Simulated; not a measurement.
Valence configurations of U I (all share [Rn]). Method: scalar-relativistic Kohn-Sham, LDA (Slater exchange, Perdew-Wang correlation), spin-polarised, spherical densities, point nucleus; open shells are filled with parallel spins first (spin-orbit coupling, left out, can overturn this in heavy ions); computed with a radial shooting solver on a logarithmic mesh with Libxc functionals. Energies are relative to 5f3 6d1 7s2; eigenvalues in eV for spin up.

valence          E (eV)  moment (Bohr magnetons)    e(5f)   e(6d)   e(7p)   e(7s)
5f3.5 6d0.5 7s2  -0.425                        4   -2.711  -2.363       -  -4.367
5f3 6d1 7s2       0.000                        4   -4.068  -2.791       -  -4.613
5f3 6d1.5 7s1.5   0.562                        5   -3.612  -2.622       -  -4.561
5f2.5 6d1.5 7s2   0.912                        4   -5.506  -3.224       -  -4.843
5f3 6d2 7s1       0.973                        6   -3.156  -2.432       -  -4.477
5f4 6d1 7s1       1.057                        6   -0.908  -1.796       -  -4.105
5f2 6d2 7s2       2.343                        4   -7.004  -3.658       -  -5.054
5f3 6d1 7s1 7p1   2.446                        6   -5.349  -3.961  -2.124  -5.668
5f5 6d1           4.836                        6   -0.102  -1.852       -       -
5f1 6d3 7s2       6.868                        4  -10.136  -4.521       -  -5.426

NIST lists [Rn] 5f3 6d1 7s2 as the ground configuration; this level of theory puts 5f3.5 6d0.5 7s2 lower, by 0.425 eV. The energies are those of spherical high-spin densities, not of single terms.

Run times: 10 timed runs behind this took 0.41 to 3.2 s of wall time each (median 0.43 s), on one thread (processor not recorded).
